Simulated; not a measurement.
The numbers below are computed, except where a source is named.
All-electron atom: the thorium ion Th44+ in [Kr] 4d10 (the NIST ground configuration).

Code: a radial shooting solver on a logarithmic mesh with Libxc functionals. Model: Dirac Kohn-Sham, LDA (Slater exchange, Perdew-Zunger correlation), spin-unpolarised, spherical densities, finite nucleus; Fermi nuclear charge, rms radius 5.7848 fm.

Energy parts (hartree):
| part | energy |
|---|---|
| total | -25285.1116 |
| kinetic | 30811.5997 |
| electron-nucleus | -61539.8708 |
| Hartree | 5807.4316 |
| exchange-correlation | -364.2721 |

Orbitals (lengths in bohr, moments of r in powers of bohr):
orbital,occ.,eigenvalue (hartree),<r^4>,<1/r>,<r^2>,<r>,small-component weight
1s1/2,2,-4099.183,2.209e-07,117.7,0.0002791,0.01412,1.21e-01
2s1/2,2,-818.2584,0.00003031,29.63,0.004126,0.05851,2.83e-02
2p1/2,2,-791.9241,0.00001741,29.62,0.002852,0.04748,2.85e-02
2p3/2,4,-665.9410,0.00003173,22.21,0.004019,0.05743,2.43e-02
3s1/2,2,-258.3413,0.001047,10.88,0.02634,0.1513,9.82e-03
3p1/2,2,-246.3695,0.0008879,10.79,0.02367,0.1422,9.77e-03
3p3/2,4,-217.0870,0.001356,8.852,0.02955,0.1596,8.58e-03
3d3/2,4,-197.8631,0.0008570,8.734,0.02221,0.1378,8.43e-03
3d5/2,6,-191.8424,0.0009674,8.335,0.02376,0.1429,8.13e-03
4s1/2,2,-111.2285,0.01690,5.013,0.1098,0.3120,4.07e-03
4p1/2,2,-105.8845,0.01659,4.931,0.1078,0.3079,3.99e-03
4p3/2,4,-96.86444,0.02308,4.262,0.1277,0.3357,3.58e-03
4d3/2,4,-88.40767,0.02146,4.134,0.1207,0.3244,3.42e-03
4d5/2,6,-86.58757,0.02338,3.996,0.1262,0.3320,3.32e-03

The highest occupied level is 4d5/2 at -2356.2 eV. Summed over all electrons, <r^2> = 2.666 bohr^2, which gives a Langevin (diamagnetic) susceptibility term of -2.11 x 10^-6 cm^3/mol.

The run behind this took 0.12 s of wall time on one thread (processor not recorded).
